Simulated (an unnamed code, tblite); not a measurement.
Cost and result up the ladder for trans-[Ni(NH3)2(en)2]2+ (C₄H₂₂N₆Ni²⁺) (33 atoms). Total charge 2; triplet. Geometry: PBE-D4/def2-SVP.

| atom | x (Å) | y (Å) | z (Å) |
| --- | --- | --- | --- |
| Ni1 | 0.0009 | 0.0005 | -0.0010 |
| N2 | -0.9696 | -0.5802 | -1.8713 |
| H3 | -1.3300 | 0.2104 | -2.4299 |
| H4 | -1.7931 | -1.1933 | -1.7605 |
| H5 | -0.3657 | -1.0953 | -2.5319 |
| N6 | 0.9614 | 0.5882 | 1.8723 |
| H7 | 1.4970 | 1.4701 | 1.8279 |
| H8 | 1.6408 | -0.0953 | 2.2440 |
| H9 | 0.3098 | 0.7343 | 2.6599 |
| N10 | -0.9325 | -1.6429 | 1.0350 |
| C11 | -2.0672 | -1.0981 | 1.8267 |
| C12 | -2.7869 | -0.0277 | 1.0176 |
| N13 | -1.8122 | 1.0081 | 0.5841 |
| H14 | -1.2934 | -2.3505 | 0.3764 |
| H15 | -0.3092 | -2.1801 | 1.6562 |
| H16 | -2.7824 | -1.8869 | 2.1417 |
| H17 | -1.6604 | -0.6603 | 2.7627 |
| H18 | -3.2436 | -0.4766 | 0.1106 |
| H19 | -3.6259 | 0.3989 | 1.6069 |
| H20 | -1.6478 | 1.6611 | 1.3661 |
| H21 | -2.2422 | 1.5986 | -0.1435 |
| N22 | 0.9568 | 1.6525 | -1.0049 |
| C23 | 2.3837 | 1.2889 | -1.2102 |
| C24 | 2.4758 | -0.1704 | -1.6328 |
| N25 | 1.7974 | -1.0207 | -0.6192 |
| H26 | 0.5276 | 1.8344 | -1.9254 |
| H27 | 0.8986 | 2.5615 | -0.5215 |
| H28 | 2.8846 | 1.9393 | -1.9578 |
| H29 | 2.9243 | 1.4411 | -0.2522 |
| H30 | 1.9661 | -0.3151 | -2.6089 |
| H31 | 3.5359 | -0.4607 | -1.7899 |
| H32 | 2.4416 | -1.1652 | 0.1737 |
| H33 | 1.6598 | -1.9688 | -1.0008 |

The unnamed code on 8 threads of Arm Neoverse V1 on a shared host; xTB runs through tblite. Times are rough, summed over both states, and most runs start from the orbitals of an earlier one. No level here is sound enough to serve as a yardstick. The other state is a singlet at its own geometry, which has other bonds, so the gap mixes isomer and spin.

The xTB rows come from tblite. In the singlet geometry the species has come apart into loosely held pieces. The name describes the triplet; other states may take another shape.

Run but left out: HF/def2-SVP, MP2/def2-SVP (singlet: restricted singlet, unstable towards broken spin symmetry).

xTB has no spin-polarisation term.

| level | functions | wall time | singlet − triplet (eV) | remarks |
| --- | --- | --- | --- | --- |
| GFN2-xTB | 71 | – | 0.23 | – |
| GFN1-xTB | 93 | – | 0.21 | – |
| BLYP-D4/def2-TZVP (with forces) | 487 | 24 s | -0.27 | restricted SCF unstable in HF (singlet) |
| PBE-D4/def2-TZVP (with forces) | 487 | 26 s | -0.36 | restricted SCF unstable in HF (singlet) |
| r2SCAN-D4/def2-TZVP | 487 | 45 s | 0.37 | restricted SCF unstable in HF (singlet) |
| PBE0-D4/def2-TZVP | 487 | 71 s | 0.51 | restricted SCF unstable in HF (singlet) |
